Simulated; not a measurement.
Species: Hs IV. Configuration: [Rn] 5f13.5 6d4.5 7s1 (fractional occupations, a model configuration).

All-electron calculation, Dirac Kohn-Sham, LDA (Slater exchange, Perdew-Wang correlation), spin-unpolarised, spherical densities, finite nucleus; open shells fill j = l - 1/2 first; Fermi nuclear charge, rms radius 5.97 fm (estimated from 0.836 A^(1/3) + 0.57 fm). Program: a radial shooting solver on a logarithmic mesh with Libxc functionals.

Energy parts (eV):
part                       energy
total                 -1165682.40
kinetic                1599661.33
electron-nucleus      -3165853.52
Hartree                 417673.98
exchange-correlation    -17164.19

Orbitals (lengths in bohr, moments of r in powers of bohr; <r^-3> diverges for s and p1/2):
orbital,occ.,eigenvalue (eV),<r^-3>
1s1/2,2,-173385.2,-
2s1/2,2,-34634.40,-
2p1/2,2,-33695.46,-
2p3/2,4,-24873.16,64320
3s1/2,2,-9202.259,-
3p1/2,2,-8746.555,-
3p3/2,4,-6631.823,17160
3d3/2,4,-5912.795,3104
3d5/2,6,-5534.626,2132
4s1/2,2,-2591.257,-
4p1/2,2,-2371.151,-
4p3/2,4,-1777.480,4936
4d3/2,4,-1432.130,867.5
4d5/2,6,-1332.555,575.3
4f5/2,6,-877.8844,154.5
4f7/2,8,-849.0432,140.9
5s1/2,2,-668.4926,-
5p1/2,2,-572.1963,-
5p3/2,4,-406.5438,1369
5d3/2,4,-265.7368,213.8
5d5/2,6,-241.7891,138.6
5f5/2,6,-79.0686,25.50
5f7/2,7.5,-74.4918,22.74
6s1/2,2,-137.3117,-
6p1/2,2,-104.5712,-
6p3/2,4,-72.9576,244.8
6d3/2,4,-36.1786,23.80
6d5/2,0.5,-33.5928,14.74
7s1/2,1,-33.8184,-

The highest occupied level is 6d5/2 at -33.593 eV. Summed over all electrons, <r^2> = 55.24 bohr^2, which gives a Langevin (diamagnetic) susceptibility term of -43.8 x 10^-6 cm^3/mol.

Timing: the calculation behind this took 0.14 s (wall time) on one thread (processor not recorded).
